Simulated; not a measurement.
Results of a calculation; reference values are marked as such.
All-electron atom: neutral astatine in [Xe] 4f14 5d9 6s2 6p6 (not the ground configuration).

Level of theory: Dirac Kohn-Sham, PBE, spin-unpolarised, spherical densities, point nucleus; open shells fill j = l - 1/2 first (a radial shooting solver on a logarithmic mesh with Libxc functionals).

Energy parts (eV):
| part | energy |
|---|---|
| total | -623860.20 |
| kinetic | 736919.29 |
| electron-nucleus | -1587342.84 |
| Hartree | 237865.93 |
| exchange-correlation | -11302.59 |

Orbitals (lengths in bohr, moments of r in powers of bohr; <r^-3> diverges for s and p1/2; r(90%) holds 90 % of the orbital's charge):
orbital  occ.  eigenvalue (eV)  <r^-3>  r(90%)      <r>   <1/r>
1s1/2       2        -95764.65       -  0.0281  0.01528   107.4
2s1/2       2        -17349.38       -   0.100  0.06355   26.72
2p1/2       2        -16680.92       -  0.0872  0.05196   26.64
2p3/2       4        -14080.18   26570  0.0995  0.06126   20.80
3s1/2       2        -4237.067       -   0.244   0.1652   9.780
3p1/2       2        -3935.146       -   0.235   0.1559   9.682
3p3/2       4        -3348.809    6370   0.259   0.1728   8.149
3d3/2       4        -2858.977    1123   0.233   0.1498   8.051
3d5/2       6        -2735.729   901.5   0.239   0.1548   7.719
4s1/2       2        -1002.580       -   0.520   0.3630   4.167
4p1/2       2        -870.2334       -   0.527   0.3632   4.055
4p3/2       4        -723.7925    1601   0.576   0.3982   3.526
4d3/2       4        -509.7732   259.0   0.595   0.4000   3.335
4d5/2       6        -482.4734   202.8   0.610   0.4109   3.218
4f5/2       6        -203.5909   46.56   0.653   0.4147   2.906
4f7/2       8        -197.0921   43.96   0.661   0.4206   2.862
5s1/2       2        -191.4888       -    1.12   0.7873   1.775
5p1/2       2        -144.1000       -    1.19   0.8317   1.658
5p3/2       4        -113.9659   326.6    1.31   0.9155   1.466
5d3/2       4         -46.2569   39.29    1.61    1.086   1.214
5d5/2       5         -42.2006   30.22    1.66    1.121   1.172
6s1/2       2         -21.0959       -    2.75    1.906  0.6846
6p1/2       2         -10.1082       -    3.37    2.278  0.5679
6p3/2       4          -6.7555   33.87    3.93    2.629  0.4862

The highest occupied level is 6p3/2 at -6.755 eV. The density falls to 0.001 e/bohr^3 at r = 4.62 bohr. Summed over all electrons, <r^2> = 77.82 bohr^2, which gives a Langevin (diamagnetic) susceptibility term of -61.6 x 10^-6 cm^3/mol.

Time and hardware: the run behind this took 0.21 s of wall time on one thread (processor not recorded).
